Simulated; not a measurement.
All-electron atom: Th III in [Rn] 5f1 6d1.

Method: Dirac Kohn-Sham, PBE, spin-unpolarised, spherical densities, point nucleus; open shells fill j = l - 1/2 first; computed with a radial shooting solver on a logarithmic mesh with Libxc functionals.

Energy parts (hartree):
part                       energy
total                 -26535.8730
kinetic                32188.2696
electron-nucleus      -68166.7357
Hartree                 9902.0557
exchange-correlation    -459.4627

Orbitals (lengths in bohr, moments of r in powers of bohr; r(90%) holds 90 % of the orbital's charge):
orbital,occ.,eigenvalue (hartree),<r^2>,r(90%),<r>,small-component weight
1s1/2,2,-4036.012,0.0002780,0.0260,0.01409,1.21e-01
2s1/2,2,-747.7993,0.004113,0.0923,0.05841,2.84e-02
2p1/2,2,-720.3946,0.002849,0.0801,0.04745,2.85e-02
2p3/2,4,-594.1624,0.004017,0.0933,0.05741,2.43e-02
3s1/2,2,-187.5854,0.02660,0.224,0.1520,9.73e-03
3p1/2,2,-175.1792,0.02397,0.216,0.1430,9.67e-03
3p3/2,4,-146.2651,0.03013,0.241,0.1610,8.44e-03
3d3/2,4,-126.5369,0.02268,0.216,0.1390,8.33e-03
3d5/2,6,-120.6074,0.02432,0.223,0.1443,8.02e-03
4s1/2,2,-47.37245,0.1241,0.475,0.3314,3.49e-03
4p1/2,2,-41.82920,0.1243,0.479,0.3303,3.39e-03
4p3/2,4,-34.37826,0.1525,0.529,0.3663,2.92e-03
4d3/2,4,-25.52474,0.1530,0.540,0.3643,2.71e-03
4d5/2,6,-24.14752,0.1621,0.556,0.3753,2.59e-03
4f5/2,6,-12.53513,0.1589,0.572,0.3677,2.25e-03
4f7/2,8,-12.18409,0.1636,0.580,0.3732,2.20e-03
5s1/2,2,-10.65606,0.5452,0.987,0.6983,1.09e-03
5p1/2,2,-8.55048,0.5975,1.04,0.7294,9.97e-04
5p3/2,4,-6.84771,0.7344,1.15,0.8089,8.38e-04
5d3/2,4,-3.77976,0.9558,1.34,0.9169,6.51e-04
5d5/2,6,-3.53074,1.017,1.38,0.9459,6.16e-04
5f5/2,1,-0.50412,3.365,2.71,1.644,2.33e-04
5f7/2,0,-0.48226,3.576,2.80,1.693,2.21e-04
6s1/2,2,-2.03928,2.697,2.21,1.554,2.59e-04
6p1/2,2,-1.44606,3.407,2.50,1.742,2.05e-04
6p3/2,4,-1.17054,4.338,2.83,1.966,1.61e-04
6d3/2,1,-0.51356,9.114,4.21,2.825,7.64e-05
6d5/2,0,-0.49179,9.788,4.37,2.928,7.11e-05

The highest occupied level is 5f5/2 at -13.718 eV. The density falls to 0.001 e/bohr^3 at r = 4.13 bohr. Summed over all electrons, <r^2> = 62.63 bohr^2, which gives a Langevin (diamagnetic) susceptibility term of -49.6 x 10^-6 cm^3/mol.

The calculation behind this took 0.3 s of wall time on one thread (processor not recorded).
